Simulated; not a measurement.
Reactions of Cl2FH3OSi2 (`O[SiH2][Si](F)(Cl)Cl`).

Gas-phase electronic energies from the program, PBE0-D4/def2-TZVP geometries. CBS: MP2 limit from def2 TZ/QZ plus the TZ coupled-cluster correction, frozen cores. This one scheme is used for every species. For Ge outer-core shells are correlated without core-valence functions, which leaves a few kJ/mol of doubt a bond. Scalar relativity is left out up to krypton. Each species was taken in one conformer, which may not be the lowest.

(1) Order these by ΔE at CCSD(T)/CBS, lowest first. (Best estimate.)
A. `O[SiH2][Si](F)(Cl)Cl` + `OCO` → `O[SiH2]C(O)O` + `F[SiH](Cl)Cl`
B. `O[SiH2][Si](F)(Cl)Cl` + NH₃ → `N[Si](F)(Cl)Cl` + `O[SiH3]`
C. `O[SiH2][Si](F)(Cl)Cl` + H₂S → `F[Si](S)(Cl)Cl` + `O[SiH3]`
D. `O[SiH2][Si](F)(Cl)Cl` + `[OH][GeH3]` → `F[Si](Cl)(Cl)[O][GeH3]` + `O[SiH3]`
E. `O[SiH2][Si](F)(Cl)Cl` + `O[SiH](O)C[SiH](O)Cl` → `O[SiH2]C[SiH](O)Cl` + `O[SiH](O)[Si](F)(Cl)Cl`
F. `O[SiH2][Si](F)(Cl)Cl` + `N[SiH3]` → `O[SiH2]N[SiH3]` + `F[SiH](Cl)Cl`

Largest T1 diagnostic: 0.012, for `O[SiH2]C(O)O`.

Results:

(1) D (-35.2 kcal/mol), F (-21.6 kcal/mol), B (-19.2 kcal/mol), C (-15.8 kcal/mol), A (+2.2 kcal/mol), E (+4.7 kcal/mol).

Wall-clock times of runs on species here: PBE0-D4/def2-TZVP relaxation (16 runs), 0.6 s to 4 min each. They ran on 2 to 4 threads of various AMD EPYC, Arm Neoverse and Intel Xeon processors (where recorded), plus one NVIDIA H100 GPU for 4 of the runs. Some shared hosts and GPUs; development build.
